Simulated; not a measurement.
The numbers below are computed, except where a source is named.
The technetium ion Tc17+, 26 electrons, occupied as [Ar] 3d8. Level of theory: scalar-relativistic Kohn-Sham, SCAN, spin-unpolarised, spherical densities, finite nucleus; meta-GGA in the generalised Kohn-Sham scheme; Fermi nuclear charge, rms radius 4.4112 fm (a radial shooting solver on a logarithmic mesh with Libxc functionals).

Unscreened Slater integrals over Kohn-Sham orbitals (cm^-1).

F0(3d,3d): 532860
F2(3d,3d): 267330
F4(3d,3d): 170970
F0(3d,3p): 507980
F2(3d,3p): 246720
G1(3d,3p): 282050
G3(3d,3p): 182000
F0(3d,3s): 505600
G2(3d,3s): 214520
F0(3d,2p): 693880
F2(3d,2p): 182420
G1(3d,2p): 157830
G3(3d,2p): 90407
F0(3p,3p): 493310
F2(3p,3p): 249350
F0(3p,3s): 490940
G1(3p,3s): 323410
F0(3p,2p): 659940
F2(3p,2p): 150580
G0(3p,2p): 59095
G2(3p,2p): 63707
F0(3s,3s): 489420
F0(3s,2p): 645840
G1(3s,2p): 59454
F0(2p,2p): 1538700
F2(2p,2p): 729070

Derived for the open shells (J is the average intra-shell exchange parameter used in DFT+U). 3d: Racah B = F2/49 - 5 F4/441 = 3517 cm^-1, C = 35 F4/441 = 13570 cm^-1, C/B = 3.86, F4/F2 = 0.640, J = (F2 + F4)/14 = 31310 cm^-1.

Run time: the calculation behind this took 0.06 s (wall time) on one thread (processor not recorded).
